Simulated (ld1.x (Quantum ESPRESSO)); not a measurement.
Building the TM potential for terbium (LDA (PZ), scalar-relativistic).

Tb, norm-conserving Troullier–Martins (Kleinman–Bylander form), made with ld1.x (Quantum ESPRESSO) 7.5 (LDA (PZ), scalar-relativistic). Core [Kr] 4d10 5s2, reference 4f8 5p6 5d1 6s2 6p0. Waves: 6s (bound): rc 2.60 bohr; 5p (bound): rc 1.70 bohr; 5d (bound): rc 3.50 bohr; 4f (bound): rc 1.15 bohr. Local part: all-electron potential smoothed inside 2.95 bohr (lloc = -1). Core correction: a·sin(br)/r model core inside 0.60 bohr.

Calculated quality:

```
Cutoffs needed      : 300 Ry and over 300 Ry (the cutoffs (Ry, on a coarse ladder) from which the occupation-weighted sum of valence levels, in a spherical-Bessel basis at the reference potential, stays within 10 and 1 mRy of its value at 400 Ry)
Ghost test          : ghost state, extra bound levels that the all-electron valence spectrum of the same l lacks: s at -3.7 eV; a true bound ghost makes a file unfit for plane-wave use (spherical-Bessel basis up to 400 Ry, 20 bohr box)
Configuration tests : 7 of 9 tests not solved or not reliable; not counted: 4f10 5p6 5d0 6s0 6p0 (solver errors, printed error -2734 eV); 4f9 5p6 5d0 6s2 6p0 (solver errors, printed error -2734 eV); 4f8 5p6 5d1 6s2 6p0 (spin-polarised) (solver errors, printed error -2727 eV); 4 more
```

Generation and tests took about 12 s on one core of a shared server CPU.
